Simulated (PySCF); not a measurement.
C4H10OSi, SMILES C[SiH2]C1COC1. Atoms are numbered in the order given.

```xyz
16

C      2.6449     0.0728    -0.2595
Si     1.1108    -0.4297     0.7017
C     -0.4164    -0.4096    -0.4036
C     -1.7983    -0.5146     0.2713
O     -2.1909     0.7663    -0.2074
C     -0.9440     0.9658    -0.8601
H      2.8399    -0.6294    -1.0848
H      2.5240     1.0798    -0.6887
H      3.5324     0.0874     0.3913
H      1.2847    -1.8004     1.2810
H      0.8711     0.5253     1.8311
H     -0.2893    -1.1192    -1.2361
H     -2.4473    -1.3257    -0.1055
H     -1.7982    -0.5611     1.3769
H     -1.0515     1.0926    -1.9528
H     -0.4069     1.8498    -0.4648
```
Charge 0, spin multiplicity 1.

Coordinates come from a PBE0-D3(BJ)/def2-SVP optimisation. The structure was generated by enumeration, and PubChem lists no compound with its InChIKey, so it may never have been made. Other conformers were not sampled.

These are CAM-B3LYP/def2-TZVP (PySCF) values and carry that method's errors.

Atomic charges (e):

```
atom    IAO  meta-Löwdin  Löwdin
----  -----  -----------  ------
C1    -0.72        -0.59     [?]
Si2    0.83         0.67    0.30
C3    -0.44        -0.35     [?]
C4    -0.02         0.03     [?]
O5    -0.44        -0.42    0.13
C6    -0.02         0.03     [?]
H7     0.15         0.12     [?]
H8     0.15         0.12     [?]
H9     0.16         0.13     [?]
H10   -0.14        -0.12   -0.03
H11   -0.15        -0.12   -0.03
H12    0.14         0.11    0.15
H13    0.13         0.10    0.12
H14    0.12         0.09    0.12
H15    0.13         0.10    0.12
H16    0.12         0.09    0.12
```

Task: Some entries are withheld; supply them. (Estimate from the structure and the level; the computed values follow.)

Result: 
- C1, Löwdin: -0.46
- C3, Löwdin: -0.34
- C4, Löwdin: -0.28
- C6, Löwdin: -0.28
- H7, Löwdin: 0.13
- H8, Löwdin: 0.13
- H9, Löwdin: 0.13

Task: Give the Mayer and Wiberg (Löwdin basis) orders of the bonds. (The exact figures need the calculation; the answer reports its results.)

Result: 
```tsv
bond	Mayer	Wiberg
C1–Si2	0.98	1.22
Si2–C3	0.96	1.07
C3–C4	1.01	1.16
C4–O5	1.02	1.43
C3–C6	1.01	1.15
O5–C6	1.03	1.44
C1–H7	0.95	0.91
C1–H8	0.95	0.90
C1–H9	0.96	0.90
Si2–H10	0.97	0.92
Si2–H11	0.96	0.91
C3–H12	0.94	0.82
C4–H13	0.95	0.89
C4–H14	0.94	0.89
C6–H15	0.95	0.89
C6–H16	0.94	0.89
```
